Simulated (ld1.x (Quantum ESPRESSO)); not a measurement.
**Wu–Cohen TM semilocal dataset for Yb (Z = 70), scalar-relativistic all-electron reference.**

Input for ld1.x (Quantum ESPRESSO) 7.5:

```
&input
   title='Yb', zed=70., rel=1, dft='WC', iswitch=3,
   config='[Xe] 4f14 5d0 6s2 6p0',
   nld=4, rlderiv=3.10, eminld=-6.0, emaxld=5.0, deld=0.02
 /
 &inputp
   pseudotype=1, tm=.true., lloc=2,
   nlcc=.false.,
   file_pseudopw='Yb.pp', file_wfcaegen='ae.wfc', file_wfcncgen='nc.wfc'
 /
4
5S  1  0   2.00   0.00  2.00  2.00  0.0
5P  2  1   6.00   0.00  1.30  1.30  0.0
4F  4  3  14.00   0.00  0.75  0.75  0.0
5D  3  2   0.00   0.00  2.85  2.85  0.0
 &test
   configts(1)='4f14 5s2 5p6 5d0 6s2 6p0'
 /
```

Command:

```bash
ld1.x < Yb.in > Yb.out
```

Output (shortened: banner, matrices, multipoles, cross overlaps and the repeated all-electron block are left out):

```
Program LD1 v.7.5
     --------------------------- All-electron run ----------------------------

     Yb
     scalar relativistic calculation

     atomic number is 70.00
     dft =WC   lsd =0 sic =0 latt =0  beta=0.20 tr2=1.0E-14
     Exchange-correlation= WC
                           (   1   4  11   4   0   0   0)
     mesh =1269 r(mesh) =  99.63413 a.u. xmin = -7.00 dx = 0.01250
     1 Ry =  13.60569312 eV, c = 137.03599908

     n l     nl                  e(Ry)          e(Ha)          e(eV)
     1 0     1S 1( 2.00)     -4501.0643     -2250.5322    -61240.1002
     2 0     2S 1( 2.00)      -762.5776      -381.2888    -10375.3972
     2 1     2P 1( 6.00)      -672.1218      -336.0609     -9144.6835
     3 0     3S 1( 2.00)      -171.8711       -85.9356     -2338.4261
     3 1     3P 1( 6.00)      -144.6068       -72.3034     -1967.4754
     4 0     4S 1( 2.00)       -33.8001       -16.9001      -459.8738
     4 1     4P 1( 6.00)       -24.8508       -12.4254      -338.1130
     3 2     3D 1(10.00)      -111.4030       -55.7015     -1515.7144
     5 0     5S 1( 2.00)        -4.0393        -2.0196       -54.9571
     5 1     5P 1( 6.00)        -2.0176        -1.0088       -27.4510
     4 2     4D 1(10.00)       -13.0737        -6.5368      -177.8764
     4 3     4F 1(14.00)        -0.2238        -0.1119        -3.0443
     5 2     5D 1( 0.00)        -0.0497        -0.0248        -0.6761
     6 0     6S 1( 2.00)        -0.2895        -0.1447        -3.9387
     6 1     6P 1( 0.00)        -0.0786        -0.0393        -1.0689

     final scf error:  3.9E-15 reached in  38 iterations

     Etot =  -28117.483757 Ry,  -14058.741879 Ha, -382557.855395 eV

     Ekin =   30645.068750 Ry,   15322.534375 Ha,  416947.401141 eV
     Encl =  -69221.779679 Ry,  -34610.889840 Ha, -941810.291740 eV
     Eh   =   11042.646846 Ry,    5521.323423 Ha,  150242.864246 eV
     Exc  =    -583.419674 Ry,    -291.709837 Ha,   -7937.829041 eV

     normalization and overlap integrals

     s(1S/1S) =  1.000000  <r> =   0.0197  <r2> =    0.0005  r(max) =   0.0123
     s(2S/2S) =  1.000000  <r> =   0.0833  <r2> =    0.0082  r(max) =   0.0708
     s(2P/2P) =  1.000000  <r> =   0.0741  <r2> =    0.0067  r(max) =   0.0572
     s(3S/3S) =  1.000000  <r> =   0.2168  <r2> =    0.0537  r(max) =   0.1997
     s(3P/3P) =  1.000000  <r> =   0.2163  <r2> =    0.0542  r(max) =   0.1972
     s(4S/4S) =  1.000000  <r> =   0.4879  <r2> =    0.2688  r(max) =   0.4557
     s(4P/4P) =  1.000000  <r> =   0.5183  <r2> =    0.3058  r(max) =   0.4790
     s(3D/3D) =  1.000000  <r> =   0.1961  <r2> =    0.0451  r(max) =   0.1595
     s(5S/5S) =  1.000000  <r> =   1.2080  <r2> =    1.6464  r(max) =   1.0661
     s(5P/5P) =  1.000000  <r> =   1.4510  <r2> =    2.4080  r(max) =   1.2386
     s(4D/4D) =  1.000000  <r> =   0.5601  <r2> =    0.3645  r(max) =   0.4912
     s(4F/4F) =  1.000001  <r> =   0.7913  <r2> =    0.8864  r(max) =   0.4851
     s(5D/5D) =  1.000000  <r> =   3.8188  <r2> =   19.5548  r(max) =   2.1202
     s(6S/6S) =  1.000000  <r> =   3.8975  <r2> =   17.3555  r(max) =   3.2838
     s(6P/6P) =  1.000000  <r> =   5.7986  <r2> =   39.2634  r(max) =   4.6021

     ------------------------ End of All-electron run ------------------------

     --------------------- Generating NC pseudopotential ---------------------

      Generating local pot.: lloc=2, matching radius rcloc =   2.8500

      Wfc   5S  rcut= 2.017  Using Troullier-Martins method

      Wfc   5P  rcut= 1.286  Using Troullier-Martins method

      Wfc   4F  rcut= 0.742  Using Troullier-Martins method

     ------------------- End of pseudopotential generation -------------------

     Computing logarithmic derivative in   3.10426
     Computing logarithmic derivative in   3.10426
     Computing the partial wave expansion
     R is outside the sphere for l=    0 j= 0.00
     R is outside the sphere for l=    1 j= 0.00
       no projector for channel:   2
     R is outside the sphere for l=    3 j= 0.00

     ---------------------- Testing the pseudopotential ----------------------

     Yb
     scalar relativistic calculation

     atomic number is 70.00   valence charge is 24.00
     dft =WC   lsd =0 sic =0 latt =0  beta=0.20 tr2=1.0E-14
     mesh =1269 r(mesh) =  99.63413 xmin = -7.00 dx = 0.01250

     n l     nl             e AE (Ry)        e PS (Ry)    De AE-PS (Ry)
     4 3     4F   1(14.00)       -0.22375       -0.22331       -0.00044
     1 0     5S   1( 2.00)       -4.03927       -4.03927       -0.00000
     2 1     5P   1( 6.00)       -2.01761       -2.01763        0.00002
     3 2     5D   1( 0.00)       -0.04969       -0.04969        0.00000
     2 0     6S   1( 2.00)       -0.28949       -0.37382        0.08433  !
     3 1     6P   1( 0.00)       -0.07856       -0.07886        0.00030

     eps = 6.7E-15  iter = 27

     Etot =  -28117.483757 Ry,  -14058.741879 Ha, -382557.855395 eV
     Etotps =  -494.071959 Ry,    -247.035980 Ha,   -6722.191459 eV

     Ekin =     680.911414 Ry,     340.455707 Ha,    9264.271737 eV
     Encl =   -1041.557506 Ry,    -520.778753 Ha,  -14171.111796 eV
     Ehrt =     483.774652 Ry,     241.887326 Ha,    6582.089456 eV
     Ecxc =     -44.507594 Ry,     -22.253797 Ha,    -605.556661 eV
     Epseu=    -572.692925 Ry,    -286.346463 Ha,   -7791.884194 eV

     ---------------------- End of pseudopotential test ----------------------
```

Generation and configuration tests took about 3 s on one core of a shared server CPU.
